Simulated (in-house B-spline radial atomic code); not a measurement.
**Es3+: [Rn] 5f10**

Method: Dirac-Kohn-Sham PBE0, spherical fractional occupations, exact exchange averaged over the configuration, Fermi nucleus of rms radius 5.85048 fm. Calculated with a B-spline radial code for spherical atoms.

Z_r = [3n² - l(l+1)]/(2<r>); Z_e = n√(-2ε); the last column is Slater's effective charge. Values are occupation-weighted means over j. An effective charge above Z reflects the relativistic contraction of the inner shells.

```json
{"shell": "1s", "electrons": "2", "ε (eV)": "-138840", "<r> (bohr)": "0.0122", "Z_r": "122.92", "Z_e": "101.02", "Slater": "98.70"}
{"shell": "2s", "electrons": "2", "ε (eV)": "-26756", "<r> (bohr)": "0.05031", "Z_r": "119.25", "Z_e": "88.69", "Slater": "94.85"}
{"shell": "2p", "electrons": "6", "ε (eV)": "-22191", "<r> (bohr)": "0.04775", "Z_r": "104.72", "Z_e": "80.77", "Slater": "94.85"}
{"shell": "3s", "electrons": "2", "ε (eV)": "-6954.1", "<r> (bohr)": "0.1315", "Z_r": "102.69", "Z_e": "67.82", "Slater": "87.75"}
{"shell": "3p", "electrons": "6", "ε (eV)": "-5681.2", "<r> (bohr)": "0.1363", "Z_r": "91.73", "Z_e": "61.30", "Slater": "87.75"}
{"shell": "3d", "electrons": "10", "ε (eV)": "-4462.7", "<r> (bohr)": "0.1262", "Z_r": "83.18", "Z_e": "54.33", "Slater": "77.85"}
{"shell": "4s", "electrons": "2", "ε (eV)": "-1878.9", "<r> (bohr)": "0.2838", "Z_r": "84.55", "Z_e": "47.01", "Slater": "71.25"}
{"shell": "4p", "electrons": "6", "ε (eV)": "-1455.9", "<r> (bohr)": "0.3063", "Z_r": "75.10", "Z_e": "41.38", "Slater": "71.25"}
{"shell": "4d", "electrons": "10", "ε (eV)": "-1004.1", "<r> (bohr)": "0.3196", "Z_r": "65.70", "Z_e": "34.36", "Slater": "59.85"}
{"shell": "4f", "electrons": "14", "ε (eV)": "-578.95", "<r> (bohr)": "0.3104", "Z_r": "57.98", "Z_e": "26.09", "Slater": "48.45"}
{"shell": "5s", "electrons": "2", "ε (eV)": "-456.91", "<r> (bohr)": "0.5796", "Z_r": "64.70", "Z_e": "28.98", "Slater": "41.35"}
{"shell": "5p", "electrons": "6", "ε (eV)": "-319.07", "<r> (bohr)": "0.6507", "Z_r": "56.09", "Z_e": "24.21", "Slater": "41.35"}
{"shell": "5d", "electrons": "10", "ε (eV)": "-166.53", "<r> (bohr)": "0.759", "Z_r": "45.46", "Z_e": "17.49", "Slater": "27.85"}
{"shell": "6s", "electrons": "2", "ε (eV)": "-89.751", "<r> (bohr)": "1.271", "Z_r": "42.50", "Z_e": "15.41", "Slater": "12.75"}
{"shell": "6p", "electrons": "6", "ε (eV)": "-55.654", "<r> (bohr)": "1.56", "Z_r": "33.98", "Z_e": "12.13", "Slater": "12.75"}
{"shell": "5f", "electrons": "10", "ε (eV)": "-35.827", "<r> (bohr)": "1.091", "Z_r": "28.87", "Z_e": "8.11", "Slater": "17.85"}
```

The least bound orbital is 5f7/2 at -35 eV, while the most diffuse is 6p3/2 (<r> = 1.64 bohr against 1.104 bohr): energy order and size order differ.

Spin-orbit splittings of the orbital energies (j = l + 1/2 above j = l - 1/2 when positive): 2p 5550 eV, 3p 1306 eV, 3d 252.5 eV, 4p 354 eV, 4d 63.31 eV, 4f 17.42 eV, 5p 90.67 eV, 5d 13.58 eV, 6p 15.17 eV, 5f 1.924 eV.

For the 1s electron the small component carries 15.1 % of the norm, the zero-frequency Breit interaction raises the level by 663.4 eV, self-energy by 475.8 eV, and vacuum polarisation lowers it by 133.1 eV.

The run behind this took 6.1 s of wall time on one thread (processor not recorded).
